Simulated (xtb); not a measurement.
Cl$_{2}$Hg (SMILES [Cl][Hg][Cl]), singlet, geometry from GFN2-xTB (such geometries of metal compounds can be far from the true shape).

xtb was given this input:
```
$ xtb coord --gfn 0 --json

# file coord
$coord
      0.0000000000       0.0000000000       0.0000000000  hg
      0.0000000000       0.0000000000       4.3487679979  cl
     -0.0000000000      -0.0000000000      -4.3487679979  cl
$end
```

Q: Give the partial charges in atom order at the level GFN0-xTB (xtb).

A: Hg1 0.18, Cl2 -0.09, Cl3 -0.09

Q: Estimate the total energy that GFN0-xTB returns for this input.

A: -9.4986 Eh

Q: Give the HOMO-LUMO gap at the level GFN0-xTB.

A: 4.36 eV
